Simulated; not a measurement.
Reactions of `O[SiH](O)C#[C][GeH3]`.

Isolated molecules relaxed with PBE0-D4/def2-TZVP; ΔE leaves out vibrations. CCSD(T)/CBS adds triple-zeta CCSD(T) − MP2 to the extrapolated MP2 energy (def2 sets, frozen cores). This one scheme is used for every species. Functionals use def2-TZVPP. For Ge outer-core shells are correlated without core-valence functions, which leaves a few kJ/mol of doubt a bond. Scalar relativity is left out up to krypton. Each species was taken in one conformer, which may not be the lowest.

| reaction | ωB97X-V (kJ/mol) |
| --- | --- |
| `O[SiH](O)C#[C][GeH3]` + `CS[SiH3]` → `O[SiH](O)S[SiH3]` + `CC#[C][GeH3]` | -71 |
| `O[SiH](O)C#[C][GeH3]` + `C[SiH2]O` → `C[SiH2][SiH](O)O` + `OC#[C][GeH3]` | 228 |
| `O[SiH](O)C#[C][GeH3]` + `O[SiH](O)S` → `O[SiH](O)S[SiH](O)O` + `C#[C][GeH3]` | -43 |
| `O[SiH](O)C#[C][GeH3]` + `FC(F)(F)O[SiH3]` → `FC(F)(F)[O][GeH3]` + `O[SiH](O)C#C[SiH3]` | 30 |
| `O[SiH](O)C#[C][GeH3]` + CH₃NH₂ → `CN[SiH](O)O` + `C#[C][GeH3]` | -32 |
| `O[SiH](O)C#[C][GeH3]` + `C=C[SiH2][GeH3]` → `C=C[SiH2][SiH](O)O` + `[GeH3][C]#[C][GeH3]` | 51 |
| `O[SiH](O)C#[C][GeH3]` + `N[SiH](F)F` → `O[SiH](O)N[SiH](F)F` + `C#[C][GeH3]` | -38 |
| `O[SiH](O)C#[C][GeH3]` + `C[O][GeH3]` → `O[SiH](O)[O][GeH3]` + `CC#[C][GeH3]` | -172 |
| `O[SiH](O)C#[C][GeH3]` + `O[Si](F)(F)F` → `O[SiH](O)O[Si](F)(F)F` + `C#[C][GeH3]` | -97 |
| `O[SiH](O)C#[C][GeH3]` + `OC(=S)O[SiH3]` → `OC(=S)[O][GeH3]` + `O[SiH](O)C#C[SiH3]` | 42 |

Give the CCSD(T)/CBS values in the same order. (An estimate is asked.)

The calculation gave: -67, 250, -41, 34, -31, 57, -37, -173, -96, 46 kJ/mol.

Largest T1 diagnostic: 0.016, for `OC(=S)O[SiH3]`.

Wall times of runs on species here (6 to 14 atoms): PBE0-D4/def2-TZVPP single point (26 runs), 1.1 to 6 s each on 2 to 4 threads, plus one NVIDIA H100 GPU for 7 of the runs; PBE0-D4/def2-TZVP vibrational analysis (15 runs), 25 s to 3.1 min each on 2 to 4 threads, plus one NVIDIA H100 GPU for 2 of the runs. They ran on various AMD EPYC and Arm Neoverse processors (where recorded). Some hosts and some GPUs were shared, and the program was a development build.
